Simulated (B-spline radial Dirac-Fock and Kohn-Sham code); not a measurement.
The computed values come from a radial atomic solver: ΔSCF Dirac-Fock with Breit, self-energy and vacuum polarisation, finite nucleus, configuration average. Free neutral atoms.

Question: Order these X-ray lines by photon energy, lowest first.
A. Mo Kα2
B. Dy Lγ2
C. Au Lγ4
D. Ge Kα2
E. Ir Lα1
F. Ac Lγ2

Answer: B (8712.8 eV), E (9174.2 eV), D (9854.3 eV), C (14302.6 eV), A (17372.9 eV), F (18731.1 eV).
